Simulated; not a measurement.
Basis-set series for C₄H₁₂OSiZn, SMILES `[CH3][Zn][O][Si](C)(C)C`. Charge 0, multiplicity 1. The structure was optimised at the PBE0-D4/def2-TZVP level. It is one conformer, not always the lowest.

```json
{"functional": "PBE0-D4", "basis": "def2-SVP", "functions": "179", "energy (Eh)": "-2302.70779", "HOMO (eV)": "-7.31", "LUMO (eV)": "-0.07"}
{"functional": "PBE0-D4", "basis": "def2-TZVPP", "functions": "429", "energy (Eh)": "-2303.34151", "HOMO (eV)": "-7.49", "LUMO (eV)": "-0.28"}
{"functional": "ωB97M-V", "basis": "def2-SVP", "functions": "179", "energy (Eh)": "-2303.09548", "HOMO (eV)": "-9.61", "LUMO (eV)": "1.27"}
{"functional": "ωB97M-V", "basis": "def2-TZVPP", "functions": "429", "energy (Eh)": "-2303.74328", "HOMO (eV)": "-9.79", "LUMO (eV)": "1.03"}
```

**Question.** Give the rows for def2-QZVPP. (Estimate.)

**Answer.** The program gave:
```csv
functional,basis,functions,energy (Eh),HOMO (eV),LUMO (eV)
PBE0-D4,def2-QZVPP,815,-2303.41006,-7.50,-0.46
ωB97M-V,def2-QZVPP,815,-2303.80908,-9.80,0.56
```

Positive LUMOs are unbound and depend on the basis. Scalar relativity is left out up to krypton.

Wall-clock times of runs on this molecule (19 atoms): PBE0-D4/def2-TZVPP single point, 4.5 s; PBE0-D4/def2-QZVPP single point, 8 s; wB97M-V/def2-TZVPP single point, 15 s; PBE0-D4/def2-TZVP relaxation, 57 s. They ran on one NVIDIA H100 GPU, with 2 threads (processor not recorded). Some GPUs were shared, so the times are rough. The program was a development build.
